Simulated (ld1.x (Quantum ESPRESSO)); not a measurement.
# Logarithmic derivatives: erbium, TM

| Property | Result |
| --- | --- |
| Element | erbium |
| Generator | ld1.x (Quantum ESPRESSO) 7.5 |
| Type | norm-conserving Troullier–Martins (Kleinman–Bylander form) |
| Functional | PBE |
| Relativity | scalar-relativistic |
| Frozen core | [Kr] 4d10 4f11 |
| Valence charge | 11 |
| Reference configuration | 5s2 5p6 5d1 6s2 6p0 |
| Partial waves | 5p (bound): rc 1.90 bohr; 5d (bound): rc 2.65 bohr; 5s (bound): rc 1.55 bohr |
| Local potential | the s channel |
| Core correction | a·sin(br)/r model core, default radius (core density twice the valence density) |

Occupied shells without a wave of their own: 6s. They enter only through the test configuration that unscreens the potential, and ld1.x also counts them in the model core charge.

The phase is arctan(r·u′/u) with u = r·R(r), unwrapped; energies in Ry, scanned from -6 to 5 Ry. A pole is an energy at which the radial function vanishes at the test radius. The pseudo phase is shifted by a multiple of π to meet the all-electron one at the reference energy, and phase errors are pseudo minus all-electron; the curves can meet again beyond the range given. Levels narrower than the energy grid can be missing from the lists of poles.

Question: For each channel, where are the poles, and over which energies does the pseudopotential scatter like the atom?

Answer:

```json
{"channel": "s", "radius (bohr)": "2.89", "reference energy (Ry)": "-4.12", "poles, all-electron": "-4.09, 2.21", "poles, pseudo": "-4.09, 1.92", "unbroken range about the reference energy with phases within 0.05 rad": "below -0.6", "phase error 1 Ry above the reference energy (rad)": "-0.000"}
{"channel": "p", "radius (bohr)": "2.89", "reference energy (Ry)": "-2.19", "poles, all-electron": "-2.07, 3.60", "poles, pseudo": "-2.07, 3.46", "unbroken range about the reference energy with phases within 0.05 rad": "below 0.6", "phase error 1 Ry above the reference energy (rad)": "-0.001"}
{"channel": "d", "radius (bohr)": "2.89", "reference energy (Ry)": "-0.15", "poles, all-electron": "0.56", "poles, pseudo": "0.56", "unbroken range about the reference energy with phases within 0.05 rad": "the whole range", "phase error 1 Ry above the reference energy (rad)": "-0.000"}
```

ld1.x takes every shell without a wave as core, so the model core holds the 6s electrons as well and exchange and correlation see them twice. This cancels in the reference configuration, but the file is broken for other ones, and its errors say nothing about a proper core correction.

Phases in the d channel:

| E (Ry) | all-electron | pseudo |
| --- | --- | --- |
| -6.00 | 1.428 | 1.428 |
| -5.74 | 1.424 | 1.424 |
| -5.48 | 1.421 | 1.421 |
| -5.22 | 1.417 | 1.417 |
| -4.96 | 1.413 | 1.413 |
| -4.70 | 1.408 | 1.408 |
| -4.44 | 1.403 | 1.403 |
| -4.18 | 1.398 | 1.398 |
| -3.92 | 1.392 | 1.392 |
| -3.66 | 1.385 | 1.385 |
| -3.40 | 1.377 | 1.377 |
| -3.14 | 1.369 | 1.369 |
| -2.88 | 1.359 | 1.359 |
| -2.62 | 1.347 | 1.347 |
| -2.36 | 1.333 | 1.333 |
| -2.10 | 1.316 | 1.316 |
| -1.84 | 1.294 | 1.294 |
| -1.58 | 1.266 | 1.266 |
| -1.32 | 1.225 | 1.225 |
| -1.06 | 1.163 | 1.163 |
| -0.80 | 1.052 | 1.052 |
| -0.54 | 0.797 | 0.797 |
| -0.28 | -0.020 | -0.020 |
| -0.02 | -1.060 | -1.060 |
| 0.24 | -1.406 | -1.406 |
| 0.50 | -1.548 | -1.548 |
| 0.76 | -1.632 | -1.632 |
| 1.02 | -1.694 | -1.694 |
| 1.28 | -1.751 | -1.751 |
| 1.54 | -1.811 | -1.811 |
| 1.80 | -1.884 | -1.884 |
| 2.06 | -1.986 | -1.987 |
| 2.32 | -2.150 | -2.153 |
| 2.58 | -2.459 | -2.468 |
| 2.84 | -3.057 | -3.075 |
| 3.10 | -3.740 | -3.756 |
| 3.36 | -4.130 | -4.139 |
| 3.62 | -4.326 | -4.332 |
| 3.88 | -4.438 | -4.442 |
| 4.14 | -4.509 | -4.513 |
| 4.40 | -4.559 | -4.562 |
| 4.66 | -4.597 | -4.600 |
| 4.92 | -4.627 | -4.629 |

Timing: the calculation behind this took 2 s of wall time on one thread (processor not recorded).
